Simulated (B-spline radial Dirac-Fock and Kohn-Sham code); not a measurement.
Method: Dirac-Fock ΔSCF + Breit + QED. Computed with a radial atomic solver. No correlation.

**Question.** Identify the element and charge state from the binding energies below (tabulated ground configuration; the least bound level is included).

```tsv
level	binding energy (eV)
K	13137.9
L1	2140.6
L2	1958.2
M1	636.2
M2	569.0
M3	561.3
M4,5	469.1
```

**Answer.** Se¹⁴⁺: Z = 34 with 20 electrons, [Ar] 3d2. The hydrogen-like estimate √(E/Ry) = 31.1 for the K level lies 2.9 below Z; the outermost level, at 469.1 eV, fixes the charge.

**Question.** An atom or ion in its tabulated ground configuration has these computed binding energies (the last is its least bound level). Which is it?

| level | binding energy (eV) |
| --- | --- |
| 1s | 145695.9 |
| 2s | 33865.9 |
| 2p1/2 | 33004.8 |
| 2p3/2 | 27439.0 |
| 3s | 13221.1 |
| 3p3/2 | 11388.4 |
| 3d | 10833.0 |

**Answer.** Es⁸⁰⁺: Z = 99 with 19 electrons, [Ar] 3d1. The hydrogen-like estimate √(E/Ry) = 103.5 for the K level lies 4.5 above Z (screening lowers it, relativity raises it); the outermost level, at 10833.0 eV, fixes the charge.

**Question.** An atom or ion in its tabulated ground configuration has these computed binding energies (the last is its least bound level). Which is it?

```
level  binding energy (eV)
   1s              14720.4
   2s               2952.7
2p1/2               2776.3
2p3/2               2727.5
```

**Answer.** Br²⁵⁺: Z = 35 with 10 electrons, [He] 2s2 2p6. The hydrogen-like estimate √(E/Ry) = 32.9 for the K level lies 2.1 below Z; the outermost level, at 2727.5 eV, fixes the charge.

**Question.** Identify the element and charge state from the binding energies below (tabulated ground configuration; the least bound level is included).

```
level  binding energy (eV)
    K              20733.0
   L1               4328.4
   L2               4113.4
   L3               4014.7
```

**Answer.** Nb³¹⁺: Z = 41 with 10 electrons, [He] 2s2 2p6. The hydrogen-like estimate √(E/Ry) = 39.0 for the K level lies 2.0 below Z (screening lowers it, relativity raises it); the outermost level, at 4014.7 eV, fixes the charge.
